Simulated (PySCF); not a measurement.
Ho(CN)3 at several levels of theory

Computed with PySCF 2.14.0 (density fitting, no spin-orbit coupling) at the geometry relaxed with PBE0:

```xyz
7
Ho(CN)3 (singlet in the valence; each metal's 4f electrons, 10 of them, lie in its core potential, out of spins and levels)
Ho    0.0000    0.0000    0.0000
C     2.3332    0.0000    0.0000
N     3.4995   -0.0001    0.0000
C    -1.1666    2.0206    0.0000
N    -1.7497    3.0307    0.0000
C    -1.1666   -2.0206    0.0000
N    -1.7498   -3.0307    0.0000
```

| level | basis | state | HOMO (eV) | gap (eV) | charge on Ho1 (e) | population of f-type functions on Ho1 (polarisation alone where 4f lies in the core) | dipole about the centre of mass (D) | largest force component (eV/Å) |
| --- | --- | --- | --- | --- | --- | --- | --- | --- |
| PBE0 | Ho lcecp-1-SVP with ECP56, C def2-SVP, N def2-SVP | singlet | -9.89 | 6.16 | 1.41 | 0.03 | 0.00 | 0.01 |
| BLYP | the same | singlet | -8.02 | 3.54 | 1.13 | 0.03 | 0.00 | 1.63 |
| PBE0 | Ho lcecp-1-TZVP with ECP56, C def2-TZVP, N def2-TZVP | singlet | -9.99 | 6.18 | 1.67 | 0.03 | 0.00 | 0.94 |

In the lcecp rows the 4f levels are missing from HOMO and gap, and the state counts the valence alone.

Charges are Mulliken's, which hang on the basis. The relaxation used the grid (50, 194), these runs (75, 302) or, all-electron (x2c bases, spin-free X2C Hamiltonian), (99, 590).

(1) What does TPSSh with Ho lcecp-1-SVP with ECP56, C def2-SVP, N def2-SVP give here?

An lcecp potential fixes the number of 4f electrons, so in runs with it no electron can move into or out of that shell.

Answers

(1) state singlet, HOMO (eV) -8.99, gap (eV) 5.02, charge on Ho1 (e) 1.42, population of f-type functions on Ho1 (polarisation alone where 4f lies in the core) 0.03, dipole about the centre of mass (D) 0.00, largest force component (eV/Å) 0.68. Time: 9.5 s on 2 threads of Arm Neoverse V1 (shared host), from an already converged density.
